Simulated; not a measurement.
# Nudged elastic band run: C2H5BF, charge +1

input.yaml

```yaml
crystal:
  periodic: [false, false, false]
  atoms:
    - { symbol: C, position_ang: [0.277356, 1.203115, 0.508797] }
    - { symbol: B, position_ang: [0.023777, -0.037953, -0.351824] }
    - { symbol: C, position_ang: [-0.355149, -1.513281, -0.175758] }
    - { symbol: F, position_ang: [0.511093, -2.44708, -0.159697] }
    - { symbol: H, position_ang: [-0.569298, 1.906306, 0.30114] }
    - { symbol: H, position_ang: [0.35526, 1.018426, 1.595189] }
    - { symbol: H, position_ang: [1.164079, 1.752118, 0.117975] }
    - { symbol: H, position_ang: [0.00109, 0.005234, -1.600165] }
    - { symbol: H, position_ang: [-1.408209, -1.886875, -0.235657] }
total_charge: 1
basis:
  gaussian: { orbitals: def2-SVP }
hamiltonian:
  xc: pbe
neb:
  order_check: false
  images: 7
  f_tol: 0.03
  max_iterations: 60
  initial_path: idpp
  final_atoms:
    - { symbol: C, position_ang: [0.31224231, 1.21376364, 0.49840172] }
    - { symbol: B, position_ang: [0.0714465, -0.04393292, -0.33265513] }
    - { symbol: C, position_ang: [-0.31984068, -1.51425978, -0.17550441] }
    - { symbol: F, position_ang: [-1.52513515, -1.92694122, -0.21519978] }
    - { symbol: H, position_ang: [-0.6844037, 1.73189784, 0.41016483] }
    - { symbol: H, position_ang: [0.50095563, 1.03692972, 1.57383104] }
    - { symbol: H, position_ang: [1.03842808, 1.91596988, 0.04457325] }
    - { symbol: H, position_ang: [0.1723623, -0.07361579, -1.58168614] }
    - { symbol: H, position_ang: [0.43394373, -2.33980137, -0.22192539] }
```

Run as:

```bash
$ dft run input.yaml --threads 1 --pin off --max-ram 2048MiB --backend cpu --events-out ev --progress --plain --runs-dir out
```

Output, in part (warnings, iteration lines, the closing report on the highest movable image, with atoms numbered from 0):

```
NEB end point (image 0): max|allowed force component| = 7.710e-3 eV/Å (the criterion of neb.relax_end_points is 1.000e-2)
NEB end point (image 8): max|allowed force component| = 9.460e-3 eV/Å (the criterion of neb.relax_end_points is 1.000e-2)
NEB iter   1: max|band force component| = 3.470e0 eV/Å  barrier→ = 1.1663 eV  barrier← = 1.1717 eV  Δτ_max = 0.1864 Å  (267 SCF iters)
NEB iter   2: max|band force component| = 1.823e0 eV/Å  barrier→ = 0.7613 eV  barrier← = 0.7666 eV  Δτ_max = 0.2000 Å  (221 SCF iters)
NEB iter   3: max|band force component| = 1.347e0 eV/Å  barrier→ = 0.6864 eV  barrier← = 0.6918 eV  Δτ_max = 0.1076 Å  (227 SCF iters)
NEB iter   4: max|band force component| = 4.999e-1 eV/Å  barrier→ = 0.6481 eV  barrier← = 0.6534 eV  CI = image 4  Δτ_max = 0.0618 Å  (215 SCF iters)
NEB iter   5: max|band force component| = 2.605e-1 eV/Å  barrier→ = 0.6427 eV  barrier← = 0.6480 eV  CI = image 4  Δτ_max = 0.0510 Å  (207 SCF iters)
NEB iter   6: max|band force component| = 1.914e-1 eV/Å  barrier→ = 0.6404 eV  barrier← = 0.6458 eV  CI = image 4  Δτ_max = 0.0427 Å  (206 SCF iters)
NEB iter   7: max|band force component| = 1.380e-1 eV/Å  barrier→ = 0.6402 eV  barrier← = 0.6456 eV  CI = image 4  Δτ_max = 0.0427 Å  (200 SCF iters)
NEB iter   8: max|band force component| = 1.026e-1 eV/Å  barrier→ = 0.6401 eV  barrier← = 0.6455 eV  CI = image 4  Δτ_max = 0.2000 Å  (202 SCF iters)
NEB iter   9: max|band force component| = 1.486e0 eV/Å  barrier→ = 0.6401 eV  barrier← = 0.6455 eV  CI = image 4  Δτ_max = 0.0987 Å  (190 SCF iters)
NEB iter  10: max|band force component| = 2.505e-1 eV/Å  barrier→ = 0.6401 eV  barrier← = 0.6455 eV  CI = image 4  Δτ_max = 0.1969 Å  (191 SCF iters)
NEB iter  11: max|band force component| = 1.455e0 eV/Å  barrier→ = 0.6401 eV  barrier← = 0.6455 eV  CI = image 4  Δτ_max = 0.1008 Å  (208 SCF iters)
NEB iter  12: max|band force component| = 9.575e-1 eV/Å  barrier→ = 0.6401 eV  barrier← = 0.6455 eV  CI = image 4  Δτ_max = 0.1015 Å  (195 SCF iters)
NEB iter  13: max|band force component| = 3.362e-1 eV/Å  barrier→ = 0.6401 eV  barrier← = 0.6455 eV  CI = image 4  Δτ_max = 0.0644 Å  (199 SCF iters)
NEB iter  14: max|band force component| = 1.377e-1 eV/Å  barrier→ = 0.6401 eV  barrier← = 0.6455 eV  CI = image 4  Δτ_max = 0.0224 Å  (190 SCF iters)
NEB iter  15: max|band force component| = 5.498e-2 eV/Å  barrier→ = 0.6401 eV  barrier← = 0.6455 eV  CI = image 4  Δτ_max = 0.0255 Å  (181 SCF iters)
NEB iter  16: max|band force component| = 3.154e-2 eV/Å  barrier→ = 0.6401 eV  barrier← = 0.6455 eV  CI = image 4  Δτ_max = 0.0103 Å  (185 SCF iters)
NEB iter  17: max|band force component| = 1.857e-2 eV/Å  barrier→ = 0.6401 eV  barrier← = 0.6454 eV  CI = image 4  Δτ_max = 0.0000 Å  (380 SCF iters)
Total energy: -5527.15542368 eV, -203.1192153799 hartree
Atom 0 at     0.531352     1.012291     0.420042 Å, force     0.001248     0.000090    -0.000684 eV/Å
Atom 1 at    -0.104868     0.101292    -0.618834 Å, force    -0.000002    -0.000002     0.000087 eV/Å
Atom 2 at    -0.542407    -1.442389    -0.191457 Å, force    -0.000422     0.000391    -0.000021 eV/Å
Atom 3 at    -0.269922    -1.884250     0.958192 Å, force     0.000021    -0.000072     0.000128 eV/Å
Atom 4 at    -0.305860     1.742003     0.646869 Å, force    -0.000715    -0.000418     0.000335 eV/Å
Atom 5 at     0.873462     0.592700     1.383635 Å, force     0.000001     0.000043     0.000067 eV/Å
Atom 6 at     1.279457     1.710828    -0.020650 Å, force    -0.000368     0.000053     0.000137 eV/Å
Atom 7 at    -0.392929     0.373338    -1.759245 Å, force     0.000265    -0.000096    -0.000088 eV/Å
Atom 8 at    -1.068286    -2.205803    -0.818553 Å, force    -0.000027     0.000010     0.000039 eV/Å
Dipole moment:    -0.235773    -0.194156    -0.269293 e Å
```

The forces met the threshold. A vibrational analysis at the climbing image gives one clearly imaginary mode, 386i cm⁻¹: a first-order saddle point. Limits of this set-up: the dipole of an ion depends on the origin.

Final band (atoms are numbered from 1 in the order of the input):

```json
{"image": "0", "path coordinate (Å)": "0.00", "energy (kJ/mol)": "0.0", "dihedral H8–B2–C3–F4 (°)": "88"}
{"image": "1", "path coordinate (Å)": "0.61", "energy (kJ/mol)": "1.2", "dihedral H8–B2–C3–F4 (°)": "93"}
{"image": "2", "path coordinate (Å)": "1.22", "energy (kJ/mol)": "14.2", "dihedral H8–B2–C3–F4 (°)": "114"}
{"image": "3", "path coordinate (Å)": "1.82", "energy (kJ/mol)": "41.4", "dihedral H8–B2–C3–F4 (°)": "145"}
{"image": "4", "path coordinate (Å)": "2.43", "energy (kJ/mol)": "61.8", "dihedral H8–B2–C3–F4 (°)": "178"}
{"image": "5", "path coordinate (Å)": "3.03", "energy (kJ/mol)": "42.7", "dihedral H8–B2–C3–F4 (°)": "-153"}
{"image": "6", "path coordinate (Å)": "3.63", "energy (kJ/mol)": "16.4", "dihedral H8–B2–C3–F4 (°)": "-126"}
{"image": "7", "path coordinate (Å)": "4.23", "energy (kJ/mol)": "2.4", "dihedral H8–B2–C3–F4 (°)": "-102"}
{"image": "8", "path coordinate (Å)": "4.83", "energy (kJ/mol)": "-0.5", "dihedral H8–B2–C3–F4 (°)": "-89"}
```

Time of the run: 3.8 min on 1 thread of Arm Neoverse V1 (shared host), peak memory 0.11 GiB.
